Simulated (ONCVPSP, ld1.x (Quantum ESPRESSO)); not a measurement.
Hardness and transferability of assorted potentials

Generated with ld1.x 7.5 (TM, RRKJ, ultrasoft, PAW), atompaw 4.2 or ONCVPSP 4.0.1. The cutoff is in Ry: for ld1.x and atompaw files where the sum of valence levels is converged to 10 mRy in a Bessel basis, for ONCV files where the hardest occupied wave has 1 mHa per electron of residual kinetic energy. The error is the largest all-electron minus pseudo excitation energy over each file’s own four to seven test configurations (ionisations up to +4, promotions, holes and added fractions of an electron), all of which were solved. The labels leave out finer settings (local radius, basis sizes, second energies), which also bear on the numbers. Spin-polarised tests are not counted. The rows are a selection from randomly drawn settings: files with unsolved tests, undetermined cutoffs or missed reference levels are left out.

A true bound ghost makes a file unfit for plane-wave use even where its test errors are small: the radial tests pick states by their node count and pass the ghost by.

| element | potential | cutoff (Ry) | largest error (meV) | bound ghosts |
| --- | --- | --- | --- | --- |
| Be | RRKJ, revPBE, scalar-relativistic, rc 1.85/4.20 (sp), local smoothed, core correction no, reference 2s0.5 2p0 | 10 | +533 | none |
| B | TM semilocal, PBEsol, scalar-relativistic, rc 1.15/3.25 (sp), local p, core correction yes, reference 2s1.5 2p0 | 21 | +398 | none |
| W | ONCV, PBE, fully relativistic, rc 1.60/2.10/2.85 (spd), local smoothed, core correction no, reference 5s2 5p6 5d4 6s2, qcut 6.5/6/5.1, projectors 2/2/1 | 34 | -411 | none |
| Re | ONCV, PBE, scalar-relativistic, rc 1.35/1.50/2.75 (spd), local smoothed, core correction yes, reference 5s2 5p6 5d5 6s1, qcut 7.6/10.3/5.1, projectors 2/1/2 | 67 | +23 | s, p |
| Re | ONCV, Wu-Cohen, fully relativistic, rc 1.80/1.85/2.50 (spd), local smoothed, core correction yes, reference 5s2 5p6 5d4, qcut 7.5/7.8/6.9, projectors 2/1/2 | 36 | +19 | d5/2 |
| Au | TM, PBE, scalar-relativistic, rc 2.45/3.30/1.95 (spd), local s, core correction yes, reference 5d10 6s1 6p0 | 45 | -1044 | none |
| Fr | ONCV, PBEsol, scalar-relativistic, rc 2.85/2.40/2.75 (spd), local smoothed, core correction no, reference 6s2 6p6 7s1, qcut 3.3/3.7/3.4, projectors 2/1/2 | 14 | -67 | none |

**Question.** Fill in the row for Bk: TM, LDA (PZ), scalar-relativistic, rc 2.80/4.32/3.90 (spd), local s, core correction no, reference 6d1 7s1.5 7p0.

**Answer.** cutoff 10 Ry, largest error +120 meV, bound ghosts: none.

Run times: 8 timed runs behind this took 3.4 to 12 s of wall time each (median 7 s), on one thread (processor not recorded).
